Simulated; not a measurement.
U III, 90 electrons, occupied as [Rn] 5f2 6d2 (not the ground configuration). Calculated with a radial shooting solver on a logarithmic mesh with Libxc functionals: Dirac Kohn-Sham, BLYP, spin-unpolarised, spherical densities, finite nucleus; open shells fill j = l - 1/2 first; Fermi nuclear charge, rms radius 5.8571 fm.

Spin-orbit splittings of the eigenvalues, e(l+1/2) - e(l-1/2), with zeta = 2 splitting/(2l+1) and mean radii in bohr:

shell  occ.  splitting (eV)  zeta (eV)  <r> j=l-1/2  <r> j=l+1/2
2p        6            3828       2552      0.04576      0.05599
3p        6           881.8      587.9       0.1382       0.1566
3d       10           179.0      71.59       0.1351       0.1405
4p        6           229.9      153.3       0.3183       0.3549
4d       10           42.30      16.92       0.3517       0.3626
4f       14           11.02      3.148       0.3520       0.3575
5p        6           54.51      36.34       0.6944       0.7731
5d       10           8.122      3.249       0.8656       0.8933
5f        2          0.9198     0.2628        1.375        1.410
6p        6           9.361      6.240        1.623        1.845
6d        2          0.7445     0.2978        2.619        2.723
7p        0           1.380     0.9203        4.062        4.507

Cost: the run behind this took 0.27 s on one thread of Arm Neoverse N1. The host was shared, so the time is rough.
